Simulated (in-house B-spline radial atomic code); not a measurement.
**Removing one electron from Cm XXXIII (Cm32+)**

Closed shell [Kr] 4d10 4f14 5s2 (5p1/2)2. Computed with a B-spline radial code for spherical atoms: Koopmans values of Dirac-Hartree-Fock plus a diagonal self-energy, in second order or with its direct term screened (direct RPA, with the hole-particle interaction, or full time-dependent Hartree-Fock), linearised in energy; no-pair Dirac-Coulomb Hamiltonian, finite nucleus. Shifts add to the Koopmans value (the ΔSCF shift is orbital relaxation alone); the final value takes TDHF screening with Breit and QED.

The shells are closed in jj coupling only; the real ground state mixes other jj configurations.

Command:
```bash
python run_mb.py task.json out
```
Settings (nuclear radius in fm, box in bohr, cutoff in hartree; a minus after a letter marks j = l - 1/2):
```
basis_form          2
Z                   96
core_configuration  [Kr] 4d10 4f14 5s2 5p-2
rms_radius          5.81532
mass_number         247
speed_of_light      137.036
box_radius          3.424
lmax                7
intervals           57
virtual_cutoff      36864.0
```

Time taken, with all properties: 2.2 min on 1 thread of Arm Neoverse N1, with other jobs on the host.

Energies in eV:

| subshell | Koopmans | ΔSCF shift | second order | direct RPA | hole-particle | TDHF | Breit + QED | final |
| --- | --- | --- | --- | --- | --- | --- | --- | --- |
| 5p1/2 | 1140.56 | -0.568 | ? | ? | ? | ? | ? | ? |

(1) What does the self-energy do to 5p1/2?

Answers

(1) It shifts the removal energy by 1.590 eV in second order, 1.513 with direct RPA, 1.553 with the hole-particle term and 1.583 with TDHF screening (quasi-particle weight 0.995); Breit and QED add -2.078 eV. The final value is 1140.07 eV, against 1140 ± 60 eV (NIST, tabulated theory).
